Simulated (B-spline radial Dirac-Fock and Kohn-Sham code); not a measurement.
The computed values come from a radial finite-basis atomic code: one-electron (LDA, Dirac) transition rates at Dirac-Fock energies. Free neutral atoms.

**Question.** Order these holes by natural width, smallest first.
A. Fl K (1s)
B. Au M5 (3d5/2)
C. Np M4 (3d3/2)
D. Pr M4 (3d3/2)
E. Pa K (1s)

**Answer.** D (0.794 eV), B (2.37 eV), C (3.88 eV), E (89.0 eV), A (213 eV).

**Question.** Order these holes by fluorescence yield, smallest first.
A. Db K (1s)
B. Kr M5 (3d5/2)
C. Sg M4 (3d3/2)
D. Am L3 (2p3/2)
E. Mo L2 (2p1/2)

**Answer.** B (7.82e-05), E (0.0361), C (0.0817), D (0.467), A (0.982).

**Question.** Order these holes by natural width, smallest first.
A. Ho L2 (2p1/2)
B. Fe L3 (2p3/2)
C. Rb L3 (2p3/2)
D. Ds L2 (2p1/2)
E. N K (1s)

**Answer.** E (0.100 eV), B (0.424 eV), C (1.28 eV), A (4.14 eV), D (17.6 eV).
